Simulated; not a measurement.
Values are calculated unless marked as measured or tabulated.
The thallium ion Tl+, 80 electrons, occupied as [Hg]. Code: a radial shooting solver on a logarithmic mesh with Libxc functionals. Model: Dirac Kohn-Sham, PBE, spin-unpolarised, spherical densities, point nucleus.

Normalised radial functions P(r) = r R(r) (large component), r in bohr:

r	5d5/2	6s1/2
0.0008483	0.0000	0.0272
0.001159	0.0000	0.0340
0.001583	0.0000	0.0419
0.002146	0.0001	0.0506
0.002931	0.0001	0.0600
0.004005	0.0003	0.0689
0.005471	0.0007	0.0752
0.007474	0.0018	0.0757
0.01021	0.0041	0.0661
0.01395	0.0094	0.0417
0.01891	0.0201	0.0012
0.02583	0.0420	-0.0532
0.03529	0.0824	-0.1030
0.04821	0.1475	-0.1150
0.06586	0.2328	-0.0557
0.08997	0.3044	0.0672
0.1229	0.2890	0.1637
0.1666	0.1158	0.1078
0.2276	-0.2009	-0.1053
0.3109	-0.4480	-0.2381
0.4247	-0.3489	-0.0541
0.5803	0.1284	0.2825
0.7927	0.6768	0.3299
1.083	0.9346	-0.0571
1.468	0.8257	-0.5325
2.005	0.5298	-0.7469
2.739	0.2515	-0.6147
3.742	0.0839	-0.3299
5.113	0.0177	-0.1106
6.985	0.0020	-0.0201
9.542	0.0001	-0.0016

5d5/2: eigenvalue -21.885 eV, 2 radial nodes at r = 0.188, 0.541 bohr, <r> = 1.41 bohr, 90 % of the charge inside 2.16 bohr. 6s1/2: eigenvalue -16.311 eV, 5 radial nodes at r = 0.0190, 0.0767, 0.198, 0.446, 1.05 bohr, <r> = 2.39 bohr, 90 % of the charge inside 3.51 bohr.

Run time: the calculation behind this took 0.27 s (wall time) on one thread (processor not recorded).
